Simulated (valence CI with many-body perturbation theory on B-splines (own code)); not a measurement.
# Questions on Mt XCIV

Computed by configuration interaction combined with many-body perturbation theory (CI+MBPT): six valence electrons over a frozen Dirac-Fock core [Ne], a basis of 9 s, 9 p, 8 d, 6 f, 3 g, 1 h functions for each j, with the one-electron correlation potential Σ1 (screened to all orders), the two-electron term Σ2, the three-electron term Σ3, Breit, model QED; selected single and double excitations, second order for the rest, scaled by the run's own slope (own B-spline code, finite nucleus).

The last digits are not significant, and no measured levels were compared; by estimate large intervals hold to a few tenths of a per cent, small ones and those within an open d or f shell to about a per cent. Among the levels kept, up to 1500 cm⁻¹ of a level comes from second order outside the variational space, and about a tenth of that is noise between levels of different J, which matters for small intervals.

Levels are named by their leading jj configuration (3d3/2^4 stands for four electrons in 3d with j = 3/2), which in mixed levels can hold well under half, so a name can repeat and another be missing.

Rates and lifetimes use the calculated energies. Strong lines usually hold to 10 to 20 %, long lifetimes can be off by a factor of two.

**Question.** What is the ground level?

**Answer.** (3s^2 3p1/2^2 3p3/2^2) J=2, composition 67 % 3s²3p⁴ ³P + 33 % 3s²3p⁴ ¹D, g = 1.304.

**Question.** How well does LS coupling describe the low levels?

**Answer.** Among the lowest 20 levels the leading LS term, summed over configurations, holds 45 % on average. For single configurations the figures are 45 % in LS and 100 % in jj coupling. Terms mix most in the J = 2 level at 1309.2 eV, where the leading one holds 23 %.

**Question.** What are the static dipole polarisabilities of the lowest levels?

**Answer.** (3s^2 3p1/2^2 3p3/2^2) J=2 0.000422; (3s^2 3p1/2^2 3p3/2^2) J=0 0.000422 bohr³, of which the core gives 7.10e-06.

**Question.** What is the ionisation energy?

**Answer.** 14943 eV; NIST lists 14900 ± 400 eV (theoretical).

**Question.** Where does the other parity begin?

**Answer.** At (3s^2 3p1/2^2 3p3/2 3d3/2) J=2, 391.6 eV.

The calculation behind this took 6.8 min of wall time on one thread of Intel Xeon at 2.3 GHz. The host was shared with other jobs.
